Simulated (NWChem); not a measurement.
Molecule: C2H4GeO2; SMILES C1=C[O][GeH2][O]1

```xyz
9

C      0.0000    -0.6703     1.6164
C      0.0000     0.6703     1.6164
O      0.0000     1.3034     0.3994
Ge     0.0000     0.0000    -0.8477
O      0.0000    -1.3034     0.3994
H      0.0000    -1.3170     2.4939
H      0.0000     1.3170     2.4939
H     -1.2924     0.0000    -1.6765
H      1.2924     0.0000    -1.6765
```
Atoms are numbered in this order, from 1.

Level: PBE0/def2-SVP (NWChem), optimised geometry, unscaled harmonic frequencies. 

Task: List the harmonic frequencies with IR intensities, and the thermochemistry.

Result: 
| frequency (cm⁻¹) | IR intensity (km/mol) |
|---|---|
| 159 | 9.9 |
| 414 | 18.3 |
| 535 | 0.0 |
| 555 | 0.0 |
| 583 | 85.4 |
| 600 | 25.4 |
| 698 | 55.9 |
| 744 | 27.6 |
| 745 | 5.8 |
| 860 | 0.0 |
| 889 | 53.4 |
| 891 | 115.4 |
| 1086 | 65.6 |
| 1109 | 101.1 |
| 1237 | 117.5 |
| 1346 | 10.0 |
| 1713 | 91.0 |
| 2175 | 146.9 |
| 2178 | 84.1 |
| 3256 | 1.4 |
| 3278 | 5.8 |

```yaml
zero_point_energy: 35.8 kcal/mol
thermal correction to the enthalpy at 298.15 K (with zero-point energy): 39.5 kcal/mol
heat capacity Cv: 18.5 cal/(mol K)
entropy at 298.15 K and 1 atm (symmetry number 2): 72.2 cal/(mol K)
dipole_moment: 1.00 D
```

Rigid rotor and harmonic oscillator.
